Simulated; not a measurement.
The numbers below are computed, except where a source is named.
Ionisation ladder of gold, from Au to Au9+. Each ion is in the ground configuration listed by NIST, and IE = E(next ion) - E(this ion). Code: a radial shooting solver on a logarithmic mesh with Libxc functionals. Model: Dirac Kohn-Sham, PBE, spin-unpolarised, spherical densities, finite nucleus; open shells fill j = l - 1/2 first; Fermi nuclear charge, rms radius 5.4371 fm.

species,configuration,"IE, Delta-SCF (eV)",<r> HOMO (bohr),"IE, NIST (eV)",kind,error (eV)
Au,[Xe] 4f14 5d10 6s1,9.420,2.87,9.226,exp.,+0.194
Au+,[Xe] 4f14 5d10,20.547,1.61,20.20,exp.,+0.344
Au2+,[Xe] 4f14 5d9,33.083,1.52,30,theory,+3.083
Au3+,[Xe] 4f14 5d8,46.780,1.46,45,theory,+1.780
Au4+,[Xe] 4f14 5d7,61.455,1.40,60,theory,+1.455
Au5+,[Xe] 4f14 5d6,76.981,1.36,74,theory,+2.981
Au6+,[Xe] 4f14 5d5,93.265,1.32,94,theory,-0.735
Au7+,[Xe] 4f14 5d4,112.84,1.25,112,theory,+0.8
Au8+,[Xe] 4f14 5d3,130.77,1.22,130,theory,+0.7
Au9+,[Xe] 4f14 5d2,149.27,1.19,149,theory,+0.3

Reference values: NIST Atomic Spectra Database (exp. = measured, semi-emp. = semi-empirical, theory = theoretical value adopted there). Errors are taken from the NIST values before rounding. The ionisation energy per charge of the ion left behind rises most, in proportion, at Au+ ([Xe] 4f14 5d10), from 9.420 to 10.274 eV. Spin polarisation and multiplet splitting are left out, so open shells lie too high by an amount that depends on their filling.

Beside tabulated values, note that spin-unpolarised runs miss the spin-polarisation part of the exchange energy of open shells.

Time and hardware: 11 timed runs behind this needed 0.19 to 5.2 s of wall time each (median 0.22 s), on one thread (processor not recorded).
